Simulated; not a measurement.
Isoelectronic series with 36 electrons, all held in the configuration [Kr], which need not be the ground one along the series. Calculated with a radial shooting solver on a logarithmic mesh with Libxc functionals: scalar-relativistic Kohn-Sham, PBE, spin-polarised, spherical densities, point nucleus. Total energies (hartree) and orbital eigenvalues (eV):

| ion | E (hartree) | 4p | 4s | 3d |
|---|---|---|---|---|
| Kr | -2790.26526 | -9.2474 | -23.0491 | -81.4014 |
| Ru8+ | -4514.59550 | -169.2326 | -201.6980 | -409.0020 |
| Te16+ | -6699.93051 | -451.5146 | -506.6137 | -944.5622 |
| Nd24+ | -9365.8189 | -850.5311 | -935.1341 | -1678.793 |
| Er32+ | -12539.2937 | -1367.158 | -1492.136 | -2610.480 |
| Os40+ | -16256.1555 | -2003.961 | -2185.860 | -3740.199 |
| Po48+ | -20564.1017 | -2764.529 | -3028.120 | -5069.331 |
| U56+ | -25528.2645 | -3653.326 | -4035.604 | -6599.733 |
| Fm64+ | -31241.4197 | -4675.679 | -5232.512 | -8333.558 |
| Hs72+ | -37844.7333 | -5837.780 | -6655.917 | -10273.04 |
| Lv80+ | -45576.7233 | -7146.630 | -8368.161 | -12420.07 |

Timing: 11 timed runs behind this took 0.23 to 0.27 s of wall time each (median 0.24 s), on one thread (processor not recorded).
